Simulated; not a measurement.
Values are calculated unless marked as measured or tabulated.
Task: Species: Cf79+. Configuration: [Ar] 3d1 (the NIST ground configuration). Code: a radial shooting solver on a logarithmic mesh with Libxc functionals. Model: non-relativistic Kohn-Sham, PBE, spin-polarised, spherical densities, point nucleus; open shells are filled with parallel spins first (spin-orbit coupling, left out, can overturn this in heavy ions); relativity is left out, which matters for an element this heavy. Some entries of the table are withheld. Estimate them.

orbital,occ.,eigenvalue (hartree),<r> (bohr),r(max) (bohr)
1s up,1,-4460.765,0.01542,0.01024
1s down,1,-4460.760,0.01542,0.01024
2s up,1,-982.6509,0.06383,0.05509
2s down,1,-982.2801,0.06381,0.05508
2p up,3,-962.7195,0.05377,0.04260
2p down,3,-962.4574,0.05376,0.04259
3s up,1,-401.8268,0.1500,0.1432
3s down,1,-401.5434,0.1500,0.1433
3p up,3,-393.7149,0.1410,0.1334
3p down,3,-393.3874,0.1411,0.1335
3d up,1,-380.7971,0.1206,0.1025
3d down,0,-380.3350,0.1207,0.1025
4s up,0,-216.7489,0.2753,0.2793
4s down,0,-216.6453,0.2754,0.2794
4p up,0,-213.0661,0.2678,(1)
4p down,0,-212.9506,0.2679,(2)

Result: 
(1) 4p up r(max) (bohr): 0.2716
(2) 4p down r(max) (bohr): 0.2717

The calculation behind this needed 0.11 s of wall time on one thread (processor not recorded).
